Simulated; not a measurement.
Stepwise reaction of `CB[SiH3]` with hydrogen fluoride, as a gas-phase model of exchange steps in deposition or etching. ΔE in kJ/mol.

Calculated with an electronic-structure code (gas phase, PBE0-D4/def2-TZVP geometries, no zero-point term in ΔE). CCSD(T)/CBS is the MP2 limit (def2-TZVPP, def2-QZVPP) plus CCSD(T) − MP2 in def2-TZVPP, frozen cores. This one scheme is used for every species. DFT in def2-TZVPP. B3LYP here is the variant with VWN-RPA as its local correlation; programs differ in this. One conformer a species, not always the lowest.

| step | reaction | PBE-D4 | B3LYP-D4 | ωB97M-V | CCSD(T)/CBS |
| --- | --- | --- | --- | --- | --- |
| 2 | `CB(F)[SiH3]` + H–F → `CB(F)[SiH2]F` + H₂ | -97.0 | -107.4 | -105.9 | -102.7 |

Problem. Give the row of step 1, `CB[SiH3]` + H–F → `CB(F)[SiH3]` + H₂. (Estimate.)

Solution. The calculation gave: 
| step | reaction | PBE-D4 | B3LYP-D4 | ωB97M-V | CCSD(T)/CBS |
| --- | --- | --- | --- | --- | --- |
| 1 | `CB[SiH3]` + H–F → `CB(F)[SiH3]` + H₂ | -129.8 | -131.6 | -130.7 | -122.3 |

Problem. By hand: ΔE of the 2 steps together at CCSD(T)/CBS.

Solution. (-122.3) + (-102.7) = -225.0 kJ/mol, or -112.5 kJ/mol a step.

In ΔE each step is higher than the one before. All are downhill at CCSD(T)/CBS. PBE-D4 differs from CCSD(T)/CBS by -7.5 to 5.7 kJ/mol a step. Isolated molecules leave out the surface, adducts and barriers. Largest T1 diagnostic: 0.013.

Wall-clock times of runs on species here (2 to 10 atoms): CCSD(T)/def2-QZVPP single point (2 runs), 0.15 to 0.75 s each; PBE0-D4/def2-TZVP vibrational analysis (4 runs), 0.15 s to 2.4 min each. They ran on 2 threads (processor not recorded). The program was a development build.
